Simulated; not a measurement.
## Which is lower?

Two isomers of C₂H₃AlO, singlet, relaxed at PBE0-D4/def2-TZVP (vibrations not checked).

A:

```json
{"atom": "C1", "x (Å)": "-2.0527", "y (Å)": "-1.0607", "z (Å)": "-0.1801"}
{"atom": "C2", "x (Å)": "-1.0923", "y (Å)": "-0.3775", "z (Å)": "0.0962"}
{"atom": "Al3", "x (Å)": "0.4085", "y (Å)": "0.7090", "z (Å)": "0.5443"}
{"atom": "O4", "x (Å)": "1.8980", "y (Å)": "0.4159", "z (Å)": "-0.2003"}
{"atom": "H5", "x (Å)": "-2.9002", "y (Å)": "-1.6617", "z (Å)": "-0.4223"}
{"atom": "H6", "x (Å)": "0.3313", "y (Å)": "1.8797", "z (Å)": "1.5858"}
{"atom": "H7", "x (Å)": "2.0299", "y (Å)": "-0.2774", "z (Å)": "-0.8453"}
```

B:

```
atom    x (Å)    y (Å)    z (Å)
  O1  -0.4504  -1.9860   1.6141
  C2   0.0806  -1.2889   0.8616
  C3   0.6232  -0.4573   0.0091
 Al4  -0.3708   1.0727  -0.5655
  H5   1.6267  -0.6777  -0.3375
  H6  -1.8268   1.2833   0.0156
  H7   0.3175   2.0538  -1.5974
```

Program: an electronic-structure code. Basis: def2-TZVPP. Cores are frozen in the correlated methods. B3LYP uses VWN-RPA correlation.

Problem. Which structure is lower at CCSD(T), and by how much? (To be estimated.)

Solution. By the calculation: A, by 22.04 kcal/mol (electronic energy, against the other). By their contacts, A is C₂H₃AlO ([CH][C][AlH][OH]) and B is C₂H₃AlO ([O][C][CH][AlH2]).

All methods give the same order:

| method | E(B) − E(A) (kcal/mol) |
| --- | --- |
| PBE-D4 | 10.03 |
| r2SCAN-D4 | 13.33 |
| PBE0-D4 | 12.70 |
| B3LYP-D4 | 16.17 |
| wB97M-V | 18.44 |
| HF | 20.67 |
| MP2 | 23.27 |
| CCSD | 23.15 |
| CCSD(T) | 22.04 |

No T1 diagnostic of these runs exceeds 0.017.

Labels in which every atom is bracketed show which atoms are joined, not bond orders.

Wall time of the runs with 7 atoms in the input: PBE-D4/def2-TZVPP (2 runs), 1.3 to 1.6 s each; PBE0-D4/def2-TZVPP (2 runs), 1.9 to 2.2 s each; B3LYP-D4/def2-TZVPP (2 runs), 2 to 2.2 s each; r2SCAN-D4/def2-TZVPP (2 runs), 3 to 3.6 s each; wB97M-V/def2-TZVPP (2 runs), 5.5 to 7 s each; CCSD(T)/def2-TZVPP (2 runs), 26 to 31 s each. They ran on 2 threads of Arm Neoverse V2. The times give a sense of scale, and aren't a controlled comparison. The hosts were shared, so the times are rough. The program was a development build.
